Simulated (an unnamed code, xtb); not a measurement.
Pulling on the O3–H4 bond in GaH3O2 (SMILES [OH][GaH][OH]) (multiplicity 1 held, fragments rigid). Energies count from the point at 0.963 Å.
Geometry at that point (charge 0, multiplicity 1):
```xyz
6

Ga    -0.244    -0.178    -0.151
H     -1.354    -1.016    -0.827
O      0.020     1.538    -0.577
H      0.742     1.940    -0.082
O      0.902    -0.756     1.106
H      0.795    -1.676     1.365
```

R- and RO- levels are restricted; in cc, def2 and unpolarised 6-31G sets they are followed outwards from rest. Unrestricted levels (U-) break spin symmetry where that is lower. Active spaces are followed from a long bond inwards. Of the coupled-cluster curves, these end over 12 kcal/mol above U-CCSD(T), on another limit or by the restricted method's failure: R-CCSD/cc-pVDZ. Curves can end on different states.

Cores are frozen in the correlated methods. Filled d and f shells under p-block atoms count as core.

Codes used: the unnamed code with Gaussian orbitals; xtb for the GFN methods. Values without a source in brackets are computed. The GFN methods have no spin term and hold the electronic entropy of 300 K.

Energies in kcal/mol.

```
R (Å)  GFN2-xTB  U-MP2/cc-pVDZ  R-CCSD/cc-pVDZ  U-CCSD(T)/cc-pVDZ  FIC-MRCISD+Q on CASSCF(4,3)/cc-pVDZ
-----  --------  -------------  --------------  -----------------  -----------------------------------
0.771      32.4           38.3            37.8               38.2                                 37.6
0.867       5.7            7.8             7.5                7.7                                  7.6
0.963       0.0            0.0             0.0                0.0                                  0.0
1.060       4.0            4.2             4.3                4.1                                  4.2
1.156      12.3           14.3            14.6               14.1                                 14.3
1.300      27.9           34.1            34.2               33.2                                 33.6
1.445      44.2           68.2            54.2               53.0                                 53.1
1.686      69.3          103.6            82.7               81.0                                 80.0
1.927      89.8          114.8           102.9              100.8                                 97.5
2.216     108.2          119.1           117.6              112.7                                108.6
2.601     124.5          120.6           126.7              116.3                                114.1
3.082     136.4          121.0           130.8              117.0                                115.9
```

Doubts at one or more of the structures used: a spin-contaminated determinant (U-MP2/cc-pVDZ, U-CCSD(T)/cc-pVDZ); a restricted determinant that unrestricted orbitals would lower (R-CCSD/cc-pVDZ); other coupled-cluster roots lie near (R-CCSD/cc-pVDZ); T1 above 0.05 (U-CCSD(T)/cc-pVDZ); the program's own flag: other amplitudes (U-CCSD(T)/cc-pVDZ); active orbitals that take no part (FIC-MRCISD+Q on CASSCF(4,3)/cc-pVDZ).
